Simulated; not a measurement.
**Molecular dynamics of BFH₄SSi**

input.yaml

```yaml
crystal:
  periodic: [false, false, false]
  atoms:
    - { symbol: B, position_ang: [-0.885784, 0.879535, 0.078539] }
    - { symbol: Si, position_ang: [0.662094, -0.765961, 0.137316] }
    - { symbol: S, position_ang: [-1.42048, 1.654941, -1.364107] }
    - { symbol: H, position_ang: [0.016699, 0.667813, -0.888277] }
    - { symbol: F, position_ang: [-1.146232, 0.99819, 1.391751] }
    - { symbol: H, position_ang: [-0.247866, -1.892614, 0.537103] }
    - { symbol: H, position_ang: [1.395904, -1.135468, -1.121365] }
    - { symbol: H, position_ang: [1.625565, -0.406434, 1.229143] }
basis:
  gaussian: { orbitals: def2-SVP }
hamiltonian:
  xc: pbe
  dispersion: d4
md:
  timestep: 0.5
  n_steps: 200
  ensemble: nve
  temperature: 100.0
  initial_velocities: maxwell_boltzmann
  seed: 6793
```

Run as:

```bash
$ dft run input.yaml --threads 2 --pin off --max-ram 3072MiB --backend cpu --events-out ev --progress --plain --runs-dir out
```

It starts at the highest image of a converged band. Of that band: Neighbouring images differ by up to 1.2 eV, so the band resolves the path poorly. A vibrational analysis at the climbing image gives one clearly imaginary mode, 958i cm⁻¹: a first-order saddle point.

Output, in part (step lines, the closing report, with atoms numbered from 0):

```
md step     0: t =     0.00 fs  T =   100.0 K  F+E_penalty+E_count = -22150.47588230 eV  E_kin = 0.077556 eV  conserved = -22150.39832630 eV  (28 SCF iters)
md step     1: t =     0.50 fs  T =    98.4 K  F+E_penalty+E_count = -22150.47460893 eV  E_kin = 0.076299 eV  conserved = -22150.39831037 eV  (31 SCF iters)
md step     2: t =     1.00 fs  T =    93.7 K  F+E_penalty+E_count = -22150.47094121 eV  E_kin = 0.072663 eV  conserved = -22150.39827863 eV  (31 SCF iters)
md step     3: t =     1.50 fs  T =    86.6 K  F+E_penalty+E_count = -22150.46538302 eV  E_kin = 0.067149 eV  conserved = -22150.39823357 eV  (32 SCF iters)
md step     4: t =     2.00 fs  T =    77.9 K  F+E_penalty+E_count = -22150.45863648 eV  E_kin = 0.060454 eV  conserved = -22150.39818264 eV  (31 SCF iters)
md step     5: t =     2.50 fs  T =    68.8 K  F+E_penalty+E_count = -22150.45150022 eV  E_kin = 0.053368 eV  conserved = -22150.39813188 eV  (31 SCF iters)
md step     6: t =     3.00 fs  T =    60.2 K  F+E_penalty+E_count = -22150.44477438 eV  E_kin = 0.046688 eV  conserved = -22150.39808649 eV  (31 SCF iters)
md step     7: t =     3.50 fs  T =    53.0 K  F+E_penalty+E_count = -22150.43917483 eV  E_kin = 0.041124 eV  conserved = -22150.39805070 eV  (31 SCF iters)
[... lines left out ...]
Total energy: -22151.69097239 eV, -814.0596282798 hartree
Atom 0 at    -0.685140     0.774288     0.270055 Å, force     0.051692    -0.102708    -3.656720 eV/Å
Atom 1 at     0.626577    -0.758719     0.133821 Å, force     1.016910    -0.215756    -0.611016 eV/Å
Atom 2 at    -1.369609     1.630560    -1.340027 Å, force     1.537466    -0.881825     1.372036 eV/Å
Atom 3 at    -0.135864     1.232614    -1.797045 Å, force    -0.434684     0.180093    -0.581464 eV/Å
Atom 4 at    -1.303547     1.062947     1.329884 Å, force    -1.588166     0.830302     3.215217 eV/Å
Atom 5 at     0.271022    -2.079518     0.784524 Å, force    -0.216709     0.244421    -0.013923 eV/Å
Atom 6 at     0.782052    -0.969088    -1.363593 Å, force    -0.053204    -0.164915     0.167979 eV/Å
Atom 7 at     2.057978    -0.468857     0.576421 Å, force    -0.313306     0.110387     0.107890 eV/Å
Dipole moment:     0.110480    -0.043441     0.032598 e Å
```

The steps, from the saved trajectory:

```csv
time (fs),T (K),potential energy less start (eV),conserved less start (meV/atom)
0.0,100,0.000,0.00
3.0,60,0.031,0.03
6.0,55,0.035,0.03
9.0,112,-0.009,0.03
12.0,234,-0.103,0.06
15.0,594,-0.383,0.04
18.0,1175,-0.833,0.04
21.0,1853,-1.362,-0.23
24.0,1789,-1.311,-0.12
27.0,1407,-1.014,-0.01
30.0,1245,-0.889,-0.14
33.0,764,-0.514,0.08
36.0,638,-0.418,-0.04
39.0,711,-0.474,0.02
42.0,998,-0.697,0.01
45.0,1458,-1.053,-0.03
48.0,1855,-1.362,-0.18
51.0,1649,-1.203,-0.11
54.0,1152,-0.816,-0.01
57.0,886,-0.610,-0.12
60.0,425,-0.251,0.09
63.0,616,-0.401,-0.08
66.0,987,-0.688,-0.05
69.0,1355,-0.974,-0.02
72.0,1853,-1.361,-0.19
75.0,1757,-1.286,-0.08
78.0,1205,-0.857,-0.05
81.0,570,-0.364,0.08
84.0,422,-0.250,-0.01
87.0,497,-0.307,0.12
90.0,1097,-0.774,-0.13
93.0,1474,-1.066,-0.07
96.0,1703,-1.244,-0.08
99.0,1786,-1.309,-0.21
```

All steps were run. The conserved energy stayed within 0.24 meV per atom of its start (net change -0.18 meV per atom), so the integration is sound. The system heated up, since it started high on the potential surface and ran downhill. A run of 0.1 ps of so small a system gives no equilibrium averages. The orbitals stay closed-shell, which can raise the energy where a bond breaks towards radicals; this wasn't checked here.

The step under study would form Si2–H4 and break B1–Si2, S3–H4. These pairs go: Si2–H4 1.88 → 2.88 Å, B1–Si2 2.26 → 2.02 Å, S3–H4 1.81 → 1.37 Å. In the last frame they stand as before the step (other bonds may differ from the relaxed reactants and products). Also parted: B1–H4 1.34 → 2.19 Å. It ends as one piece, BFH4SSi. Pairs count as bonded within 1.25 times the sum of covalent radii (0.12 Å more for H–H).

Last frame:

```xyz
8
Properties=species:S:1:pos:R:3
B -0.685 0.774 0.270
Si 0.627 -0.759 0.134
S -1.370 1.631 -1.340
H -0.136 1.233 -1.797
F -1.304 1.063 1.330
H 0.271 -2.079 0.784
H 0.782 -0.969 -1.364
H 2.058 -0.469 0.576
```

Run time: 4 min on 2 threads of Arm Neoverse V1, on a shared host, peak memory 0.11 GiB.
